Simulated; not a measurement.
Neutral mendelevium, configuration [Hg] 5f13 6p5 7s2 6f1 (not the ground configuration).

Calculated with a radial shooting solver on a logarithmic mesh with Libxc functionals: Dirac Kohn-Sham, PBEsol, spin-unpolarised, spherical densities, finite nucleus; open shells are shared between the two j in proportion to 2j + 1; Fermi nuclear charge, rms radius 5.89 fm (estimated from 0.836 A^(1/3) + 0.57 fm).

Energy parts (eV):
part                       energy
total                  -974212.95
kinetic                1262719.31
electron-nucleus      -2579425.15
Hartree                 357819.21
exchange-correlation    -15326.32

Orbitals (lengths in bohr, moments of r in powers of bohr):
orbital      occ.  eigenvalue (eV)      <r>
1s1/2           2        -145729.1  0.01182
2s1/2           2        -28241.44  0.04867
2p1/2           2        -27371.01  0.03878
2p3/2           4        -21215.81  0.05031
3s1/2           2        -7338.701   0.1274
3p1/2           2        -6929.301   0.1188
3p3/2           4        -5476.895   0.1395
3d3/2           4        -4831.508   0.1196
3d5/2           6        -4554.540   0.1255
4s1/2           2        -1971.087   0.2746
4p1/2           2        -1779.042   0.2713
4p3/2           4        -1382.931   0.3104
4d3/2           4        -1079.605   0.3038
4d5/2           6        -1009.680   0.3149
4f5/2           6        -609.7824   0.2971
4f7/2           8        -590.2404   0.3024
5s1/2           2        -460.6028   0.5567
5p1/2           2        -380.4863   0.5725
5p3/2           4        -276.8455   0.6548
5d3/2           4        -159.5971   0.7143
5d5/2           6        -144.3423   0.7424
6s1/2           2         -70.9811    1.227
6p1/2     1.66667         -46.9027    1.361
6p3/2     3.33333         -30.8074    1.636
5f5/2     5.57143         -16.0256    1.047
5f7/2     7.42857         -13.8396    1.085
7s1/2           2          -9.4294    3.269
6f5/2    0.428571          -0.4239    17.08
6f7/2    0.571429          -0.4237    17.09

The highest occupied level is 6f7/2 at -0.424 eV. Summed over all electrons, <r^2> = 391.3 bohr^2, which gives a Langevin (diamagnetic) susceptibility term of -310 x 10^-6 cm^3/mol.

The run behind this took 0.24 s (wall time) on one thread (processor not recorded).
